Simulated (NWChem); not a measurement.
```json
[
 {"": "A", "SMILES": "[In]([Cl])([GeH3])[Cl]", "formula": "InGeH3Cl2", "geometry optimised at": "PBE-D3(BJ)/def2-SVP"},
 {"": "B", "SMILES": "[SiH3][SnH]", "formula": "SnSiH4, singlet", "geometry optimised at": "PBE0/def2-SVP"},
 {"": "C", "SMILES": "[Cl][In]([Cl])[I]", "formula": "InICl2", "geometry optimised at": "PBE0/def2-SVP"},
 {"": "D", "SMILES": "[CH3][InH][Br]", "formula": "CH4BrIn", "geometry optimised at": "PBE0/def2-SVP"}
]
```

**Question.** Rank by dipole moment, lowest first, as NWChem gives it at B3LYP/STO-3G, non-relativistic.

**Answer.** B (0.69 D), C (1.19 D), D (2.31 D), A (3.78 D)
